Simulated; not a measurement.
Abstraction of Cl: SiH(CH3)Cl2 + CHBrF → SiH(CH3)Cl + CHBrClF

Species: SiH(CH3)Cl2 (methyldichlorosilane), singlet; CHBrF `F[CH]Br`, doublet; SiH(CH3)Cl, doublet; CHBrClF (bromochlorofluoromethane) `FC(Cl)Br`, singlet. A radical takes Cl: the energy is the difference in strength between the Si–Cl bond broken and the C–Cl bond made.

Shapes, held fixed at every level: PBE0-D4/def2-TZVP. Programs: an electronic-structure code. The zero-point and thermal change to 298 K, harmonic and unscaled (PBE0-D4/def2-TZVP), is +1.7 kJ/mol.

```
                level                   kind  ΔH(298 K) (kJ/mol)  less CCSD(T)/def2-TZVPP
       MP2/def2-TZVPP    perturbation theory              +131.1                     -4.3
          HF/def2-SVP           Hartree–Fock              +166.7                    +31.3
    PBE-D4/def2-TZVPP                    GGA              +120.8                    -14.6
 r2SCAN-D4/def2-TZVPP               meta-GGA              +138.3                     +2.9
r2SCAN0-D4/def2-TZVPP          global hybrid              +144.6                     +9.2
        CCSD/def2-SVP  coupled cluster or CI              +135.4                      0.0
      CCSD/def2-TZVPP  coupled cluster or CI              +140.0                     +4.6
   CCSD(T)/def2-TZVPP  coupled cluster or CI              +135.4                      0.0
```

The highest level, CCSD(T)/def2-TZVPP, gives ΔH(298 K) = +135.4 kJ/mol; the levels span +120.8 to +166.7. The column of differences is taken from that level and isn't an error. No measured value is set beside it here. Open shells run unrestricted. Relativity is left out for Br. Outer-core shells of Br are correlated, in sets that cover them unevenly.

Cost: 24 timed runs behind this (inputs of 4 to 8 atoms) took 1.6 s to 1.9 min of wall time each (median 4.2 s), on 2 threads of AMD EPYC 7R13 (where recorded), plus one NVIDIA H100 GPU for one of the runs. Among them: PBE-D4/def2-TZVPP single point (4 runs), 1.6 to 3.2 s each on 2 threads; PBE0-D4/def2-TZVP vibrational analysis (4 runs), 41 s to 1.9 min each on 2 threads. The times give a sense of scale, and aren't a controlled comparison. Some hosts and some GPUs were shared, and the program was a development build.
